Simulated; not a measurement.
Loss of H2: C2H5AlF2 → C2H3AlF2 + H2

Species: C2H5AlF2 `C[CH2][Al]([F])[F]`, singlet; C2H3AlF2 `C=[CH][Al]([F])[F]`, singlet; H2 (hydrogen), singlet. 

Shapes, held fixed at every level: PBE0-D4/def2-TZVP. Programs: an electronic-structure code. The zero-point and thermal change to 298 K, harmonic and unscaled (PBE0-D4/def2-TZVP), is -26.0 kJ/mol.

(1) Estimate ΔH(298 K) of this reaction.

## Answers

(1) The highest level, CCSD(T)/CBS estimate, gives ΔH(298 K) = +120.4 kJ/mol; the levels span +117.0 to +128.7. The column of differences is taken from that level and isn't an error. No measured value is set beside it here. The CBS estimate extrapolates MP2 from def2-TZVPP and def2-QZVPP and adds CCSD(T) − MP2 in the triple-zeta set, cores frozen; for H2 it overshoots the exact energy by about 1 mEh.

| level | kind | ΔH(298 K) (kJ/mol) | less CCSD(T)/CBS estimate |
| --- | --- | --- | --- |
| HF/def2-SVP | Hartree–Fock | +126.0 | +5.6 |
| r2SCAN-D4/def2-TZVPP | meta-GGA | +128.7 | +8.3 |
| B3LYP-D4/def2-TZVPP | global hybrid | +117.0 | -3.4 |
| BHLYP-D4/def2-TZVPP | global hybrid | +128.6 | +8.2 |
| MP2/def2-TZVPP | perturbation theory | +125.4 | +5.0 |
| CCSD(T)/def2-TZVPP | coupled cluster or CI | +119.3 | -1.1 |
| CCSD/def2-TZVPP | coupled cluster or CI | +122.9 | +2.5 |
| CCSD(T)/CBS estimate | coupled cluster or CI | +120.4 | 0.0 |

Time and hardware: 18 of the runs behind this (inputs of 2 to 10 atoms) took 0.1 s to 1.9 min of wall time each (median 3.1 s), on 2 to 4 threads of Arm Neoverse V2 (where recorded). Some hosts were shared, and the program was a development build.
